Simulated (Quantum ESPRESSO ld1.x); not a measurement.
The run below uses ld1.x (Quantum ESPRESSO 7.5).

```
 &input
    atom='Cf',
    iswitch=1,
    rel=1,
    dft='REVPBE',
    config='[Ne] 3s2',
    verbosity='high',
    prefix='ld1',
    max_out_wfc=37,
    file_charge='ld1.rho',
 /
```

It prints (banner and zero overlaps left out):

```
     Program LD1 v.7.5 starts

     --------------------------- All-electron run ----------------------------

     scalar relativistic calculation

     atomic number is 98.00
     dft =REVPBE   lsd =0 sic =0 latt =0  beta=0.20 tr2=1.0E-14
     Exchange-correlation= REVPBE
                           (   1   4   4   4   0   0   0)
     mesh =2149 r(mesh) =  99.38811 a.u. xmin = -8.00 dx = 0.00800
     1 Ry =  13.60569312 eV, c = 137.03599908

     n l     nl                  e(Ry)          e(Ha)          e(eV)
     1 0     1S 1( 2.00)  -10645.833834467   -5322.916917233-144843.9481901
     2 0     2S 1( 2.00)   -2543.357863572   -1271.678931786 -34604.1465937
     2 1     2P 1( 6.00)   -2180.197346688   -1090.098673344 -29663.0960466
     3 0     3S 1( 2.00)   -1034.944390537    -517.472195269 -14081.1357770

     final scf error:  4.4E-15 reached in  23 iterations

     Etot =  -44138.053413 Ry,  -22069.026706 Ha, -600528.809783 eV

     Ekin =   57413.930202 Ry,   28706.965101 Ha,  781156.315309 eV
     Encl = -103852.869357 Ry,  -51926.434678 Ha,-1412990.270411 eV
     Eh   =    2730.581895 Ry,    1365.290948 Ha,   37151.459313 eV
     Exc  =    -429.696153 Ry,    -214.848077 Ha,   -5846.313994 eV
```

Run on one thread of a shared host, so times are rough (Intel(R) Xeon(R) Processor @ 2.60GHz): 0.61 s of CPU time, 0.64 s wall, 23 iterations on 2149 mesh points.
